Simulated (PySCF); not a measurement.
## Substituent chemical shifts

Parent skeleton `[CH:1]1=[N:2][CH2:3]1`; one hydrogen on atom 3 is replaced by X. Hydrogens on one atom are averaged.

[PySCF: PBE0-D3(BJ)/def2-SVP structure; PBE0/pcSseg-1 with gauge-including orbitals; single conformer; in vacuum; no relativistic terms; rapidly exchanging positions averaged]

References, each an isolated molecule treated in the same way: 13C (σref 184.41) and 1H (σref 31.27) against TMS; 15N (σref 265.67) against NH3.

Parent (X = H): C1 171.5, N2 345.6, C3 16.6, H(C1) 10.04, H(C3) 1.29 ppm. Effects are Δδ = δ(X) − δ(H), positive for deshielding.

Known members:
```csv
X,C1,N2,C3,H(C1),H(C3)
CH2SiH3,+11.2,+22.1,+9.6,+0.44,+0.68
BF2,-8.4,-13.7,-5.3,-0.50,-0.51
OCHO,+8.2,+8.2,+37.1,+0.46,+2.69
B(OH)2,-4.9,-9.5,-2.5,-0.44,-0.57
CH2NH2,+7.1,+18.1,+16.2,+0.20,+0.07
```

Four more derivatives gave (Δδ, ppm):
```json
{"compound": "1", "C1": "-0.2", "N2": "+12.8", "C3": "-0.6", "H(C1)": "-0.16", "H(C3)": "+0.79"}
{"compound": "2", "C1": "+8.7", "N2": "+23.7", "C3": "+7.5", "H(C1)": "+0.23", "H(C3)": "+0.30"}
{"compound": "3", "C1": "+7.2", "N2": "+16.3", "C3": "+8.7", "H(C1)": "+0.35", "H(C3)": "+0.53"}
{"compound": "4", "C1": "-5.4", "N2": "-1.3", "C3": "-4.8", "H(C1)": "-0.24", "H(C3)": "+0.60"}
```

**Question.** Their substituents are CH2CN, CH3, CN, propynyl. Which is which?

**Answer.** 1: X = propynyl (CC#C[C@@H]1C=N1); 2: X = CH3 (C[C@@H]1C=N1); 3: X = CH2CN (N#CC[C@H]1C=N1); 4: X = CN (N#C[C@H]1C=N1).

Experimental scales use liquid or dissolved standards, which lie at an offset from isolated NH3 (liquid NH3: subtract about 20 ppm). Unscaled 15N shifts of sp2 nitrogen come out 20 to 40 ppm too high even then.

Timing: 10 timed runs behind this (PBE0/pcSseg-1 NMR shielding; inputs of 6 to 12 atoms) needed 2.9 to 12 s of wall time each (median 7.2 s), on one thread of AMD EPYC 9R45 (where recorded). Some hosts were shared, so the times are rough.
